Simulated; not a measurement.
```yaml
crystal:
  periodic: [false, false, false]
  atoms:
    - {symbol: C, position_ang: [-1.515425, 2.541773, -0.217943]}
    - {symbol: C, position_ang: [-0.432364, 1.494269, -0.034397]}
    - {symbol: C, position_ang: [-0.200940, 0.118708, 0.058060]}
    - {symbol: Cl, position_ang: [-1.333994, -0.484143, 1.305939]}
    - {symbol: N, position_ang: [1.077290, -0.470721, -0.287658]}
    - {symbol: Si, position_ang: [1.510878, -2.164494, 0.397033]}
    - {symbol: H, position_ang: [-1.923312, 1.971365, 0.784808]}
    - {symbol: H, position_ang: [-1.492422, 3.162587, -0.362747]}
    - {symbol: H, position_ang: [0.413633, 1.878276, -1.181765]}
    - {symbol: H, position_ang: [1.809968, -1.920072, 1.543365]}
    - {symbol: H, position_ang: [2.818647, -2.568848, -0.687538]}
    - {symbol: H, position_ang: [0.680815, -3.071608, -0.029911]}
basis:
  gaussian: {orbitals: cc-pVTZ-DK}
magnetization: {spin_polarized: true, initial_magnetization: 2}
hamiltonian: {xc: {name: TPSS}}
accuracy: high
```

```sh
$ dft run in.yaml --threads 4 --pin off --events-out ev --progress --plain --max-ram 10444MiB
```

How does the program answer? (Best estimate.)

The program gave: The program refused the input.
```
Error: YAML parse error: error: line 19 column 19: hamiltonian.xc: no functional is named "TPSS"; the names, which are not case-sensitive, are SVWN5, SPW92, PBE, PBE0, PBEsol, revPBE, revPBE0, RPBE, rPW86-PBE, HSE06, wPBEh, LC-wPBE, HISS, HF, BLYP, B3LYP, B3LYP5, BHLYP, CAM-B3LYP, r2SCAN, r2SCANh, r2SCAN0, r2SCAN50, B97, wB97, wB97X, wB97X-V, B97M-V, wB97M-V, B2PLYP, B2GP-PLYP, PBE0-DH, PBE-QIDH
17 |   gaussian: {orbitals: cc-pVTZ-DK}
18 | magnetization: {spin_polarized: true, initial_magnetization: 2}
19 | hamiltonian: {xc: {name: TPSS}}
20 | accuracy: high
```

HSE06 is defined as in plane-wave codes.
